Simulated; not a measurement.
`F[SiH2]C[SiH](F)F` + H₂Te → `F[SiH2][TeH]` + `C[SiH](F)F` at 700 K and 1 bar (ligand exchange at the Si–C bond).

Gas-phase electronic energies from the program, PBE0-D4/def2-TZVP geometries. CCSD(T)/CBS is the MP2 limit (def2-TZVPP, def2-QZVPP) plus CCSD(T) − MP2 in def2-TZVPP, frozen cores. Elements past krypton have def2 core potentials. For Te outer-core shells are correlated without core-valence functions, which leaves a few kJ/mol of doubt a bond. Each species was taken in one conformer, which may not be the lowest.

```tsv
species	CCSD(T)/CBS energy (Eh)	H − E (kJ/mol)	S (J/(mol·K))
`F[SiH2]C[SiH](F)F`	-918.82142	253.6	526.6
H₂Te	-268.91024	57.2	261.6
`F[SiH2][TeH]`	-658.47489	123.7	393.1
`C[SiH](F)F`	-529.27654	195.2	396.3
```

H − E and S are ideal-gas, rigid-rotor, harmonic terms from PBE0-D4/def2-TZVP, for one conformer and one mirror image of each species. 1 Eh = 2625.50 kJ/mol, R = 8.31446 J/(mol·K).

**Question.** By hand: ΔE, ΔH, ΔS and ΔG.

**Answer.** ΔE = (-658.47489) + (-529.27654) − (-918.82142) − (-268.91024) = -0.01977 Eh = -51.9 kJ/mol. Δ(H − E) = 123.7 + 195.2 − 253.6 − 57.2 = 8.1, so ΔH = -43.8 kJ/mol. ΔS = 393.1 + 396.3 − 526.6 − 261.6 = 1.2 J/(mol·K). ΔG = -43.8 − 700 × (1.2)/1000 = -44.6 kJ/mol.

**Question.** By hand: the equilibrium constant, and the temperature at which ΔG would vanish if ΔH and ΔS stayed fixed.

**Answer.** log₁₀ K = −ΔG/(RT ln 10) = 3.3. ΔH and −TΔS have one sign here, so there is no such temperature. One of them is within its doubt of zero, so this could turn.

The number of gas molecules stays the same, so ΔS is small and ΔH decides. A doubt of 5 kJ/mol in ΔE shifts log₁₀ K by 0.4 here. Other conformers and mirror images would add mixing entropy, several J/(mol·K) or more a flexible species. Modes under 60 cm⁻¹, often nearly free rotors, make the harmonic entropy too high. These are equilibria of isolated gas molecules and say nothing of rates. Largest T1 diagnostic: 0.012 (customary marks: 0.02 for closed shells, 0.045 for open ones).

Wall-clock times of runs on species here (3 to 11 atoms): PBE0-D4/def2-TZVPP single point (4 runs), 0.25 to 3.9 s each; MP2/def2-QZVPP single point (3 runs), 9 to 20 s each; PBE0-D4/def2-TZVP relaxation (4 runs), 1.4 to 32 s each; PBE0-D4/def2-TZVP vibrational analysis (4 runs), 1.5 s to 2.6 min each. They ran on 2 to 4 threads of various AMD EPYC, Arm Neoverse and Intel Xeon processors (where recorded). Some hosts were shared with other jobs. The program was a development build.
